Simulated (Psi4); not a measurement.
BiCl3 (SMILES [Cl][Bi]([Cl])[Cl]), singlet, geometry from GFN2-xTB (such geometries of metal compounds can be far from the true shape) (core potentials on Bi).

The Psi4 input:
```
memory 2 GB

molecule mol {
0 1
Bi   -0.004281   -0.000675    0.502838
Cl   -1.831625   -0.993022   -0.835331
Cl    0.065342    2.090491   -0.815044
Cl    1.787184   -1.094175   -0.804658
}

set {
  basis def2-tzvpd
  reference rks
}

energy('pbe0')
print_variables()
```

Problem. Predict the number of basis functions from PBE0/def2-TZVPD run with Psi4.

Solution. 194

Problem. Predict the nuclear repulsion energy from PBE0/def2-TZVPD.

Solution. 377.7503 Eh
